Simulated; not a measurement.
Isolated molecules relaxed with PBE0-D4/def2-TZVP; ΔE leaves out vibrations. CCSD(T)/CBS is the MP2 limit (def2-TZVPP, def2-QZVPP) plus CCSD(T) − MP2 in def2-TZVPP, frozen cores. This one scheme is used for every species. Functionals use def2-TZVPP. B3LYP here is the variant with VWN-RPA as its local correlation; programs differ in this. Elements past krypton have def2 core potentials. For Hf outer-core shells are correlated without core-valence functions, which leaves a few kJ/mol of doubt a bond. One conformer a species, not always the lowest.

Reaction (ligand exchange at the Hf–N bond): `C[N](C)[Hf]([F])([F])[F]` + HCl → `[F][Hf]([F])([F])[Cl]` + `CNC`

```tsv
level	ΔE (kJ/mol)
LDA (SPW92)	-81.7
revPBE-D4	-87.3
ωB97M-V	-92.6
BLYP	-93.7
B3LYP	-96.2
CCSD(T)/def2-SVP	-76.8
CCSD/def2-TZVPP	-84.7
HF/def2-QZVPP	-115.4
```

What does CCSD(T)/CBS give? (Best estimate.)

Computed: -86.9 kJ/mol. The listed levels differ from it by 5.2, -0.4, -5.7, -6.8, -9.3, 10.1, 2.2, -28.5 kJ/mol.

Largest T1 diagnostic among the species: 0.016.

The D4 term adds +7.3 kJ/mol with B3LYP and +4.3 kJ/mol with PBE0; it sums over pairs of atoms, weighted by their polarisabilities, and B3LYP, whose exchange is more repulsive, gets the larger term. At CCSD(T), def2-SVP lies +10.1 kJ/mol from the extrapolated value and def2-TZVPP +5.2 kJ/mol. From BLYP to BHLYP (50 % exact exchange), in def2-TZVPP and without D4, ΔE moves by −7.6 kJ/mol.

CCSD(T)/CBS has its own doubt, a few kJ/mol and more with outer-core shells, so smaller differences from it don't rank the levels.

Wall-clock times of runs on species here (2 to 13 atoms): CCSD(T)/def2-QZVPP single point, 0.95 s on 2 threads; PBE0-D4/def2-TZVP vibrational analysis (4 runs), 1.5 s to 3.4 min each on 2 to 4 threads, plus one NVIDIA H100 GPU for one of the runs. They ran on AMD EPYC 7R13 or Arm Neoverse V2 (where recorded). Some hosts and some GPUs were shared, so the times are rough. The program was a development build.
